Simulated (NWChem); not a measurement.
|  | SMILES | formula | geometry optimised at |
|---|---|---|---|
| A | [Br][Cd][Br] | CdBr2 | PBE0/def2-SVP |
| B | [NH2][InH][F] | InNH3F | PBE0/def2-SVP |
| C | [Br][Ba][Br] | BaBr2 | PBE0/def2-SVP |
| D | [NH2][AlH][F] | AlNH3F | PBE0/def2-SVP |

### Question
Rank by lowest singlet excitation energy, lowest first, as NWChem gives it at PBE0/def2-SVPD, TDA; def2 core potentials past Kr. Flexible species stand in one conformer each, which need not be the lowest.

### Answer
C (4.17 eV), A (4.70 eV), B (5.22 eV), D (6.31 eV)
